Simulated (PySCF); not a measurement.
Isomers of C8H12, one GFN2-xTB conformer each. Single-point energies are computed at PBE0/pcSseg-1 (PySCF, gas phase, no added dispersion term), electronic only.

```
          SMILES  GFN2-xTB relative energy (kJ/mol)
C#CC(=C)C(C)(C)C                              153.1
   C=C/C=C/CCC=C                              150.9
    C=CCCC=C1CC1                              165.6
    CCC1=CC=CCC1                                0.0
```

Conformers: `[CH2:1]=[CH:2]/[CH:3]=[CH:4]/[CH2:5][CH2:6][CH:7]=[CH2:8]` with C1–C2–C3–C4 179°, C3–C4–C5–C6 -120°, C4–C5–C6–C7 67°, C5–C6–C7–C8 120°; `[CH2:1]=[CH:2][CH2:3][CH2:4][CH:5]=[C:6]1[CH2:7][CH2:8]1` with C1–C2–C3–C4 118°, C2–C3–C4–C5 -64°, C3–C4–C5–C6 -118°; `[CH3:1][CH2:2][C:3]1=[CH:4][CH:5]=[CH:6][CH2:7][CH2:8]1` with C1–C2–C3–C4 -111°, C3–C4–C5–C6 15°, C5–C6–C7–C8 -32°, C6–C7–C8–C3 46°, C2–C3–C8–C7 150°.

**Question.** What does PBE0/pcSseg-1 give for the same structures?

**Answer.** 
| SMILES | PBE0/pcSseg-1 E (Eh) | PBE0/pcSseg-1 (kJ/mol) | GFN2-xTB (kJ/mol) | point group |
| --- | --- | --- | --- | --- |
| CCC1=CC=CCC1 | -311.62648 | 0.0 | 0.0 | C1 |
| C=C/C=C/CCC=C | -311.58388 | 111.9 | 150.9 | C1 |
| C#CC(=C)C(C)(C)C | -311.56279 | 167.2 | 153.1 | Cs |
| C=CCCC=C1CC1 | -311.55915 | 176.8 | 165.6 | C1 |

Both levels put the same isomer lowest; measured from each level's own lowest isomer, the values differ by up to 39.0 kJ/mol (C=C/C=C/CCC=C: 150.9 against 111.9). As drawn, the highest has a three-membered ring, which the lowest lacks. Neighbours about 10 kJ/mol apart or less (C#CC(=C)C(C)(C)C and C=CCCC=C1CC1) can change places with a better method, another conformer or zero-point energy.

**Question.** Which frontier levels, dipoles and rotational constants go with these structures?

**Answer.** 
| SMILES | HOMO (eV, PBE0/pcSseg-1) | LUMO (eV) | dipole (D) | A, B, C (MHz) |
| --- | --- | --- | --- | --- |
| CCC1=CC=CCC1 | -5.95 | -0.53 | 0.65 | 4291, 1419, 1172 |
| C=C/C=C/CCC=C | -6.53 | -0.66 | 0.53 | 4166, 841.2, 743.1 |
| C#CC(=C)C(C)(C)C | -6.98 | -0.63 | 0.51 | 2854, 1708, 1392 |
| C=CCCC=C1CC1 | -7.00 | 0.32 | 0.40 | 4616, 935.5, 843.4 |

Timing: 4 timed runs behind this (PBE0/pcSseg-1 NMR shielding; inputs of 20 atoms) took 27 to 52 s of wall time each, on one thread of various Arm Neoverse and Intel Xeon processors. The hosts were shared with other jobs.
